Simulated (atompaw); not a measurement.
samarium PAW (atompaw): all-electron and pseudo phase curves

```json
{
  "Element": "samarium",
  "Generator": "atompaw 4.2.0.5",
  "Type": "PAW",
  "Functional": "LDA (PW92)",
  "Relativity": "scalar-relativistic",
  "Frozen core": "[Kr] 4d10 5s2",
  "Valence charge": "14",
  "Reference configuration": "4f6 5p6 5d0 6s1.75 6p0.25",
  "Partial waves": "6s (bound): rc 3.00 bohr; 6s channel at 2.55 Ry: rc 3.00 bohr; 5p (bound): rc 2.50 bohr; 6p (bound): rc 3.00 bohr; 5d (bound, empty): rc 3.00 bohr; 5d channel at 2.8 Ry: rc 2.65 bohr; 4f (bound): rc 0.95 bohr; 4f channel at 2.5 Ry: rc 0.95 bohr",
  "Local potential": "bessel scheme, radius 2.85 bohr",
  "Core correction": "smooth core density matched at 1.95 bohr",
  "Augmentation charge": "sinc compensation charge, radius 2.95 bohr; PAW radius 3.00 bohr; waves and projectors: custom rrkj gramschmidtortho"
}
```

The phase is arctan(r·u′/u) with u = r·R(r), unwrapped; energies in Ry, scanned from -4 to 5 Ry. A pole is an energy at which the radial function vanishes at the test radius. The pseudo phase is shifted by a multiple of π to meet the all-electron one at the reference energy, and phase errors are pseudo minus all-electron; the curves can meet again beyond the range given. Levels narrower than the energy grid can be missing from the lists of poles. Where the grid stepped over a known ghost or core level, its pole and its step of π were put in at the level’s energy.

```tsv
channel	radius (bohr)	reference energy (Ry)	poles, all-electron	poles, pseudo	unbroken range about the reference energy with phases within 0.05 rad	phase error 1 Ry above the reference energy (rad)
s	3.00	-0.29	-3.16, 2.43	-0.55, 2.43	-0.5 to 4.4	-0.004
p	3.00	-0.10	-1.57, 3.68	-1.57, 3.41	below 4.6	-0.018
d	3.00	-0.15	0.64	0.64	the whole range	+0.001
f	3.00	-0.22	-0.17, 3.30	-0.17, 3.31	below 4.8	+0.008
```

Note: ghost state, extra bound levels that the all-electron valence spectrum of the same l lacks: s at -7.5 eV. A true bound ghost makes a file unfit for plane-wave use.

Phases in the s channel:

```
E (Ry)  all-electron  pseudo
 -4.00         1.363   1.393
 -3.52         1.296   1.379
 -3.04        -1.688   1.361
 -2.56        -1.776   1.338
 -2.08        -1.821   1.305
 -1.60        -1.876   1.256
 -1.12        -1.963   1.172
 -0.64        -2.140   0.994
 -0.16        -2.653  -2.653
  0.32        -3.816  -3.821
  0.80        -4.357  -4.360
  1.28        -4.543  -4.545
  1.76        -4.635  -4.636
  2.24        -4.693  -4.694
  2.72        -4.738  -4.738
  3.20        -4.777  -4.779
  3.68        -4.818  -4.825
  4.16        -4.868  -4.893
  4.64        -4.940  -5.042
```

Time and hardware: the atompaw run behind this took 17 s of wall time on one thread (processor not recorded).
